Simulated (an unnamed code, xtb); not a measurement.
One start relaxed at several levels (xtb for GFN2-xTB, else the unnamed code in def2-TZVP; the unnamed code runs restricted): TiFCl3, start shape: trigonal monopyramidal, Cl at the apex.

```xyz
5

Ti    -0.0839    -0.3823    -0.3447
Cl     0.7103     1.3012     1.4274
Cl    -0.2195     1.5084    -2.0801
Cl    -2.1296    -0.9443     1.1061
F      1.7228    -1.4830    -0.1087
```
Charge 0, spin multiplicity 1.

Bonds are judged by distance (1.2 times the sum of covalent radii, 1.32 for bridging hydrogen, 1.5 where pieces are held stiffly; atoms across a flat four-ring of two O, N, S or halogen bridges, and doubly bridged s-block atoms, are not joined).

```json
[
 {"level": "GFN2-xTB", "first stationary point": "minimum", "lowering from it (kcal/mol)": "0.0", "final structure": "same bonds, tetrahedral", "point group": "C3v", "Cl–Ti bonds (Å)": "2.110", "F–Ti bonds (Å)": "1.693", "lowest mode (cm⁻¹)": "123", "rough cost (core-s, shared machine)": "-"},
 {"level": "PBE", "first stationary point": "minimum", "lowering from it (kcal/mol)": "0.0", "final structure": "same bonds, tetrahedral", "point group": "C3v", "Cl–Ti bonds (Å)": "2.185", "F–Ti bonds (Å)": "1.753", "lowest mode (cm⁻¹)": "117", "rough cost (core-s, shared machine)": "200"},
 {"level": "PBE0", "first stationary point": "minimum", "lowering from it (kcal/mol)": "0.0", "final structure": "same bonds, tetrahedral", "point group": "C3v", "Cl–Ti bonds (Å)": "___", "F–Ti bonds (Å)": "___", "lowest mode (cm⁻¹)": "___", "rough cost (core-s, shared machine)": "400"}
]
```

**Question.** Estimate the withheld PBE0 entries.

**Answer.** 
- PBE0, Cl–Ti bonds (Å): 2.167
- PBE0, F–Ti bonds (Å): 1.731
- PBE0, lowest mode (cm⁻¹): 120
